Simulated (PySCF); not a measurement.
## NMR data sheet: C$_{4}$H$_{10}$Si$_{2}$

| Property | Result |
| --- | --- |
| Formula | C4H10Si2 |
| SMILES | [SiH3]CC1=C[SiH2]C1 |
| InChI | InChI=1S/C4H10Si2/c5-1-4-2-6-3-4/h2H,1,3,6H2,5H3 |
| Point group of the computed structure | C1 |
| Degrees of unsaturation | 2 |
| Carbon signals | 4 |
| Proton signals | 5 |

Bonds (- single, = double, # triple, : aromatic): Si1-C2, C2-C3, C3=C4, C4-Si5, Si5-C6, C6-C3. Si1 carries H7, H8, H9; C2 carries H10, H11; C4 carries H12; Si5 carries H13, H14; C6 carries H15, H16.

Calculated, not measured (PySCF 2.14.0 with density-fitted response routines): PBE0/pcSseg-1 with gauge-including orbitals, geometry from GFN2-xTB. One averaged value for each set of equivalent atoms, gas phase, non-relativistic, one conformer.

δ = σ(ref) − σ, references computed at the same level: 1H (σref 31.72), 13C (σref 186.93), 29Si (σref 349.16) against TMS.

```tsv
carbon	δC, type	δH (multiplicity)	HMBC from (2–3 bonds)	span of the C tensor (ppm)
C2	24.1, CH2	2.12 (q)	H12, H7/H8/H9, H15/H16	48
C3	175.1, C	–	H12, H13/H14, H7/H8/H9, H10/H11, H15/H16	254
C4	130.3, CH	5.62 (t)	H13/H14, H10/H11, H15/H16	185
C6	21.3, CH2	1.88 (m)	H12, H13/H14, H10/H11	40
```

Other nuclei:
```
   atoms  nucleus                                                environment  δ (ppm)  σ (ppm)
 H13/H14       1H  hydrogen on a silicon bonded to 2 C, in a 4-membered ring     4.80    26.92
H7/H8/H9       1H                          hydrogen on a silicon bonded to C     3.98    27.74
     Si5     29Si           silicon bonded to 2 C, 2 H, in a 4-membered ring    -55.7    404.9
     Si1     29Si                                   silicon bonded to C, 3 H    -69.8    418.9
```

1. Carbon types of the structure: 1 × C, 1 × CH, 2 × CH2, leaving 5 H on heteroatoms.
2. δC 175.1: fully substituted alkene carbon.
3. δC 130.3: alkene CH; as expected for a trigonal carbon in a double bond.
4. δH 5.62: hydrogen on an alkene CH; a vinylic proton, deshielded by the sp2 carbon and the C=C anisotropy.
5. δH 4.80: hydrogen on a silicon bonded to 2 C, in a 4-membered ring.
6. δH 2.12, 1.88: hydrogen on an allylic sp3 CH2 bonded to Si; allylic position.

Shifts are as computed. Against solution values, carbons near 30 ppm lie about +3 ppm off and those near 130 ppm about +5 ppm. Of 1211 compounds with measured shifts, 218 miss one by over three times the rms of a fit or turn the order of signals round; such compounds aren't used in these exercises. No couplings were computed; multiplicities are counted from neighbouring protons, with m where these are inequivalent, close in shift, in a saturated or five-membered ring or joined by F or P, and br s for small geminal =CH2 splittings.

Run time: the PBE0/pcSseg-1 NMR shielding run behind this (16 atoms in its input) took 79 s on one thread of Intel Xeon at 2.5 GHz, with a peak memory of 0.75 GiB. The host was shared with other jobs.
